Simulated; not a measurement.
Species: the lanthanum ion La11+. Configuration: [Ar] 3d10 4s2 4p5.5 4d10 4f0.5 (fractional occupations, a model configuration).

All-electron calculation, Dirac Kohn-Sham, PBEsol, spin-unpolarised, spherical densities, point nucleus; open shells fill j = l - 1/2 first. Program: a radial shooting solver on a logarithmic mesh with Libxc functionals.

Energy parts (eV):
part                      energy
total                 -230179.50
kinetic                246366.75
electron-nucleus      -552287.22
Hartree                 81051.73
exchange-correlation    -5310.75

Orbitals (lengths in bohr, moments of r in powers of bohr):
1s1/2: occ. 2; eigenvalue (eV) -38878.42; <r^2> 0.0008541
2s1/2: occ. 2; eigenvalue (eV) -6330.891; <r^2> 0.01356
2p1/2: occ. 2; eigenvalue (eV) -5981.689; <r^2> 0.009959
2p3/2: occ. 4; eigenvalue (eV) -5568.593; <r^2> 0.01122
3s1/2: occ. 2; eigenvalue (eV) -1485.607; <r^2> 0.09276
3p1/2: occ. 2; eigenvalue (eV) -1338.295; <r^2> 0.08756
3p3/2: occ. 4; eigenvalue (eV) -1257.641; <r^2> 0.09517
3d3/2: occ. 4; eigenvalue (eV) -999.4608; <r^2> 0.07822
3d5/2: occ. 6; eigenvalue (eV) -982.1775; <r^2> 0.08038
4s1/2: occ. 2; eigenvalue (eV) -428.7032; <r^2> 0.4745
4p1/2: occ. 2; eigenvalue (eV) -374.0850; <r^2> 0.5047
4p3/2: occ. 3.5; eigenvalue (eV) -356.4647; <r^2> 0.5433
4d3/2: occ. 4; eigenvalue (eV) -266.2502; <r^2> 0.6282
4d5/2: occ. 6; eigenvalue (eV) -263.0848; <r^2> 0.6420
4f5/2: occ. 0.5; eigenvalue (eV) -159.3291; <r^2> 0.8864
4f7/2: occ. 0; eigenvalue (eV) -158.9037; <r^2> 0.8932
5s1/2: occ. 0; eigenvalue (eV) -178.1054; <r^2> 2.007
5p1/2: occ. 0; eigenvalue (eV) -159.0530; <r^2> 2.250
5p3/2: occ. 0; eigenvalue (eV) -154.5343; <r^2> 2.379

The highest occupied level is 4f5/2 at -159.33 eV. The configuration is held as typed, so some empty levels lie below it. The density falls to 0.001 e/bohr^3 at r = 2.01 bohr. Summed over all electrons, <r^2> = 12.30 bohr^2, which gives a Langevin (diamagnetic) susceptibility term of -9.74 x 10^-6 cm^3/mol.

Run time: the calculation behind this took 0.13 s on one thread of Arm Neoverse V2. The host was shared with other jobs.
